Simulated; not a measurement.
Reactions of CH8AsBSi (`B[AsH]C[SiH3]`).

Computed with an electronic-structure code on PBE0-D4/def2-TZVP structures; ΔE is electronic, products minus reactants. CBS: MP2 limit from def2 TZ/QZ plus the TZ coupled-cluster correction, frozen cores. This one scheme is used for every species. DFT in def2-TZVPP. B3LYP here is the variant with VWN-RPA as its local correlation; programs differ in this. For As outer-core shells are correlated without core-valence functions, which leaves a few kJ/mol of doubt a bond. Scalar relativity is left out up to krypton. One conformer a species, not always the lowest.

```json
{"reaction": "`B[AsH]C[SiH3]` + `O[SiH2]S` → `O[SiH2]SC[SiH3]` + `B[AsH2]`", "CCSD/CBS(def2) (kcal/mol)": "9.3", "HF/CBS(def2) (kcal/mol)": "8.7", "ωB97X-V (kcal/mol)": "8.5", "B3LYP-D4 (kcal/mol)": "8.4"}
{"reaction": "`B[AsH]C[SiH3]` + `C=C=CN` → `BNC=C=C` + `[SiH3]C[AsH2]`", "CCSD/CBS(def2) (kcal/mol)": "-30.8", "HF/CBS(def2) (kcal/mol)": "-33.0", "ωB97X-V (kcal/mol)": "-31.3", "B3LYP-D4 (kcal/mol)": "-32.5"}
{"reaction": "`B[AsH]C[SiH3]` + `OCBF` → `B[AsH]CO` + `FBC[SiH3]`", "CCSD/CBS(def2) (kcal/mol)": "-2.5", "HF/CBS(def2) (kcal/mol)": "-3.7", "ωB97X-V (kcal/mol)": "-2.9", "B3LYP-D4 (kcal/mol)": "-2.5"}
{"reaction": "`B[AsH]C[SiH3]` + `CN([SiH3])[SiH3]` → `BN([SiH3])[SiH3]` + `C[AsH]C[SiH3]`", "CCSD/CBS(def2) (kcal/mol)": "-37.3", "HF/CBS(def2) (kcal/mol)": "-38.8", "ωB97X-V (kcal/mol)": "-36.9", "B3LYP-D4 (kcal/mol)": "-37.2"}
{"reaction": "`B[AsH]C[SiH3]` + `CN[SiH2]Cl` → `BN(C)[SiH2]Cl` + `[SiH3]C[AsH2]`", "CCSD/CBS(def2) (kcal/mol)": "-26.9", "HF/CBS(def2) (kcal/mol)": "-27.7", "ωB97X-V (kcal/mol)": "-27.6", "B3LYP-D4 (kcal/mol)": "-28.2"}
```

**Question.** Give the CCSD(T)/CBS values in the same order. (An estimate is asked.)

**Answer.** Computed: 9.3, -30.6, -2.4, -37.2, -27.0 kcal/mol.

Largest T1 diagnostic: 0.014, for `B[AsH2]`.

Wall times of runs on species here (6 to 13 atoms): PBE0-D4/def2-TZVPP single point (15 runs), 1.4 to 6 s each; wB97X-V/def2-TZVPP single point (15 runs), 4 to 14 s each; PBE0-D4/def2-TZVP relaxation (15 runs), 8.5 s to 2.7 min each; PBE0-D4/def2-TZVP vibrational analysis (12 runs), 31 s to 3.7 min each. They ran on 2 to 4 threads of various AMD EPYC, Arm Neoverse and Intel Xeon processors (where recorded). Some hosts were shared, so the times are rough. The program was a development build.
